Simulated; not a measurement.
Isolated molecules relaxed with PBE0-D4/def2-TZVP; ΔE leaves out vibrations. CBS: MP2 limit from def2 TZ/QZ plus the TZ coupled-cluster correction, frozen cores. Each species was taken in one conformer, which may not be the lowest.

Consider the ligand exchange at the Si–O bond: `[SiH3]BO[SiH3]` + `FC1NCO1` → `FC1OCN1[SiH3]` + `OB[SiH3]`.

`[SiH3]BO[SiH3]`:

```xyz
11

Si   -0.034    1.888   -1.321
B     0.193    0.013   -0.576
O    -0.168   -0.271    0.691
Si   -0.110   -1.675    1.580
H    -0.620    2.850   -0.347
H    -0.910    1.847   -2.527
H     1.290    2.415   -1.764
H     0.656   -0.872   -1.259
H     0.736   -1.422    2.769
H     0.460   -2.771    0.756
H    -1.493   -2.002    1.998
```

`FC1NCO1`:

Z-matrix (Å, degrees):
```
C
N 1 1.434
F 1 1.358 2 113.8
O 1 1.399 2 93.1 3 -115.3
H 1 1.097 2 118.2 3 125.2
C 2 1.462 1 86.5 3 121.8
H 2 1.010 1 115.7 3 -120.2
H 6 1.096 2 115.4 1 108.3
H 6 1.094 2 114.9 1 -121.5
```

`FC1OCN1[SiH3]`:

Z-matrix (Å, degrees):
```
C
O 1 1.394
F 1 1.375 2 111.6
N 1 1.424 2 92.9 3 -117.3
H 1 1.095 2 114.5 3 119.6
C 2 1.432 1 89.4 3 113.4
Si 4 1.728 1 130.9 2 153.2
H 6 1.094 2 111.6 1 120.4
H 6 1.097 2 112.3 1 -114.7
H 7 1.482 4 106.7 1 46.6
H 7 1.488 4 113.9 1 -74.5
H 7 1.485 4 107.2 1 165.8
```

`OB[SiH3]`:

```xyz
8

O     0.566   -1.744    0.000
B    -0.364   -0.772    0.112
Si    0.189    1.166   -0.103
H     0.213   -2.631    0.117
H    -1.509   -1.077    0.339
H    -0.156    1.926    1.133
H    -0.580    1.785   -1.222
H     1.641    1.346   -0.376
```

```
         species  CCSD(T)/CBS(def2) energy (Eh)
`[SiH3]BO[SiH3]`                     -682.38605
       `FC1NCO1`                     -308.12770
 `FC1OCN1[SiH3]`                     -598.42619
      `OB[SiH3]`                     -392.07510
```

(1) Work out ΔE.

Largest T1 diagnostic among the species: 0.014.

Answers

(1) ΔE = (-598.42619) + (-392.07510) − (-682.38605) − (-308.12770) = 0.01246 Eh = +7.8 kcal/mol.

In def2-TZVPP, CCSD(T) changes the Hartree–Fock value by −3.1 kcal/mol (the triples alone add −0.5 kcal/mol) and MP2 changes it by −3.5 kcal/mol. The D4 term adds −0.9 kcal/mol with B3LYP and −0.5 kcal/mol with PBE0; it sums over pairs of atoms, weighted by their polarisabilities, and B3LYP, whose exchange is more repulsive, gets the larger term.

B3LYP here is the variant with VWN-RPA as its local correlation; programs differ in this.

Wall times of runs on species here (8 to 12 atoms): PBE0-D4/def2-TZVPP single point (4 runs), 1.9 to 4.3 s each on 2 to 4 threads; PBE0-D4/def2-TZVP relaxation (4 runs), 19 s to 2 min each on 2 to 4 threads; PBE0-D4/def2-TZVP vibrational analysis (3 runs), 57 s to 3.1 min each on 2 threads; CCSD(T)/def2-TZVPP single point (4 runs), 23 s to 9.7 min each on 2 to 4 threads. They ran on Arm Neoverse V1 or Arm Neoverse V2. The hosts were shared, so the times are rough. The program was a development build.
